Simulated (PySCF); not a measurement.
Ground-state electric properties of a mixed set of molecules.

All values: CAM-B3LYP/def2-SVPD (PySCF) at GFN2-xTB geometries, gas phase, one conformer each. Core orbitals are frozen in the response; Δα² is half the sum of the squared differences of the principal polarisabilities.

(1) Rank by dipole moment, highest first.
A. `[CH3:1][CH:2]([CH3:3])[O:4][C:5](=[O:6])[SiH2:7][F:8]` with C1–C2–O4–C5 -154°, C2–O4–C5–O6 1°, O4–C5–Si7–F8 46°
B. `[CH3:1][C:2]([Cl:3])([Cl:4])[SiH2:5][CH:6]=[O:7]` with C1–C2–Si5–C6 55°, C2–Si5–C6–O7 -30°
C. `[CH3:1][CH2:2][CH2:3][O:4][C:5](=[O:6])[SiH2:7][F:8]` with C1–C2–C3–O4 -63°, C2–C3–O4–C5 -84°, C3–O4–C5–O6 0°, O4–C5–Si7–F8 84°
D. `[CH:1]#[C:2]/[C:3]([SiH3:4])=[CH:5]/[S:6][SiH2:7][Cl:8]` with C3–C5–S6–Si7 180°, C5–S6–Si7–Cl8 179°

(2) Rank by polarisability anisotropy Δα, highest first.
A. `[CH3:1][CH:2]([CH3:3])[O:4][C:5](=[O:6])[SiH2:7][F:8]` with C1–C2–O4–C5 -154°, C2–O4–C5–O6 1°, O4–C5–Si7–F8 46°
B. `[CH2:1]=[CH:2][Si:3]([Cl:4])([Cl:5])[O:6][CH3:7]` with C1–C2–Si3–Cl4 -98°, C2–Si3–O6–C7 71°
C. `[CH:1]#[C:2]/[C:3]([SiH3:4])=[CH:5]/[S:6][SiH2:7][Cl:8]` with C3–C5–S6–Si7 180°, C5–S6–Si7–Cl8 179°
D. `[CH3:1][CH2:2][CH2:3][O:4][C:5](=[O:6])[SiH2:7][F:8]` with C1–C2–C3–O4 -63°, C2–C3–O4–C5 -84°, C3–O4–C5–O6 0°, O4–C5–Si7–F8 84°

## Answers

(1) C (2.66 D), B (2.12 D), A (1.63 D), D (1.45 D).

(2) C (15.12 Å³), A (3.36 Å³), D (3.10 Å³), B (2.50 Å³).

All values together:

| SMILES | formula | μ (D) | HOMO (eV) | LUMO (eV) | α (Å³) | Δα (Å³) | electrons | α per electron (Å³) |
| --- | --- | --- | --- | --- | --- | --- | --- | --- |
| CC(Cl)(Cl)[SiH2]C=O | C3H6Cl2OSi | 2.12 | -8.81 | -0.85 | 13.66 | 2.31 | 80 | 0.171 |
| C=C[Si](Cl)(Cl)OC | C3H6Cl2OSi | 2.68 | -9.77 | 0.20 | 13.16 | 2.50 | 80 | 0.165 |
| C#C/C([SiH3])=C/S[SiH2]Cl | C4H7ClSSi2 | 1.45 | -7.72 | -0.32 | 21.03 | 15.12 | 92 | 0.229 |
| CC(C)OC(=O)[SiH2]F | C4H9FO2Si | 1.63 | -9.34 | 0.01 | 11.90 | 3.36 | 72 | 0.165 |
| CCCOC(=O)[SiH2]F | C4H9FO2Si | 2.66 | -9.40 | -0.23 | 11.80 | 3.10 | 72 | 0.164 |

Conformers: `[CH3:1][C:2]([Cl:3])([Cl:4])[SiH2:5][CH:6]=[O:7]` with C1–C2–Si5–C6 55°, C2–Si5–C6–O7 -30°; `[CH2:1]=[CH:2][Si:3]([Cl:4])([Cl:5])[O:6][CH3:7]` with C1–C2–Si3–Cl4 -98°, C2–Si3–O6–C7 71°; `[CH:1]#[C:2]/[C:3]([SiH3:4])=[CH:5]/[S:6][SiH2:7][Cl:8]` with C3–C5–S6–Si7 180°, C5–S6–Si7–Cl8 179°; `[CH3:1][CH:2]([CH3:3])[O:4][C:5](=[O:6])[SiH2:7][F:8]` with C1–C2–O4–C5 -154°, C2–O4–C5–O6 1°, O4–C5–Si7–F8 46°; `[CH3:1][CH2:2][CH2:3][O:4][C:5](=[O:6])[SiH2:7][F:8]` with C1–C2–C3–O4 -63°, C2–C3–O4–C5 -84°, C3–O4–C5–O6 0°, O4–C5–Si7–F8 84°.

Timing: 5 timed runs behind this (TDDFT CAM-B3LYP/def2-SVPD; inputs of 13 to 17 atoms) took 51 s to 3.7 min of wall time each (median 1.9 min), on one thread of various Arm Neoverse and Intel Xeon processors. The hosts were shared with other jobs.
